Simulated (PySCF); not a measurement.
Stepwise substitution at one centre (In NH2-N(CH3)2). All species are isolated molecules in the gas phase. One relaxed conformer stands for each flexible species; it need not be the lowest. Strings in code marks are SMILES.

Calculation: M06-2X/def2-TZVP // PBE0-D3(BJ)/def2-SVP (PySCF). All candidates: neutral, multiplicity 1. Excitations are Tamm–Dancoff values on a coarser integration grid. The basis has no diffuse functions, so Rydberg states are missing or too high.

| Property | Value |
|---|---|
| HOMO | -8.18 eV |
| T1 excitation (TDA) | 4.38 eV |
| LUMO | -0.20 eV |

Q: Say which member has these values.
A. `C[N](C)[In]([NH2])[N](C)C`
B. `C[N](C)[In]([NH2])[NH2]`
C. `[NH2][In]([NH2])[NH2]`

A: C, `[NH2][In]([NH2])[NH2]`. The others give `C[N](C)[In]([NH2])[NH2]`: -7.04 eV, 3.75 eV, -0.23 eV; `C[N](C)[In]([NH2])[N](C)C`: -6.91 eV, 3.54 eV, -0.18 eV
